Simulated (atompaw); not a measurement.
# Plane-wave convergence, PAW (atompaw) potential for I

* Element: I (Z = 53)
* Generator: atompaw 4.2.0.5
* Type: PAW
* Functional: PBE
* Relativity: scalar-relativistic
* Frozen core: [Kr] 4d10
* Valence charge: 7
* Reference configuration: 5s2 5p3 (charge +2)
* Partial waves: 5s (bound): rc 2.15 bohr; 5s channel at 0.05 Ry: rc 1.95 bohr; 5p (bound): rc 2.15 bohr; 5p channel at 3 Ry: rc 2.15 bohr; 5d channel at 0.5 Ry: rc 1.70 bohr
* Local potential: bessel scheme, radius 1.50 bohr
* Core correction: smooth core density matched at 1.55 bohr
* Augmentation charge: sinc compensation charge, radius 1.95 bohr; PAW radius 2.15 bohr; waves and projectors: custom rrkj gramschmidtortho

The pseudo-atom Hamiltonian at the reference potential is diagonalised in spherical Bessel functions j_l(qr) that vanish at 20 bohr, with q² up to the cutoff. All-electron valence levels (Ry): 5s -2.6462, 5p -1.7993.

How do the lowest levels (Ry) of each channel move with the cutoff, and are there ghosts?

```
cutoff (Ry)     s #1     p #1     d #1     d #2     f #1  Σ f·Δε (mRy)
          8  -2.6457  -1.7949  -0.7742  -0.3253  -0.3342          14.9
         10  -2.6459  -1.7977  -0.7831  -0.3273  -0.3363           6.0
         12  -2.6460  -1.7986  -0.7938  -0.3299  -0.3376           3.1
         18  -2.6463  -1.7993  -0.8141  -0.3351  -0.3390           0.6
         21  -2.6463  -1.7993  -0.8180  -0.3361  -0.3392           0.4
         25  -2.6463  -1.7994  -0.8200  -0.3366  -0.3394           0.3
        400  -2.6463  -1.7994  -0.8212  -0.3369  -0.3394           0.0
```

Result: no extra level below or beside the all-electron valence levels (s, p, d, f tested); 10 mRy is reached at 10 Ry and 1 mRy at 18 Ry.

Run time: the atompaw run behind this took 1.7 s on one thread (processor not recorded).
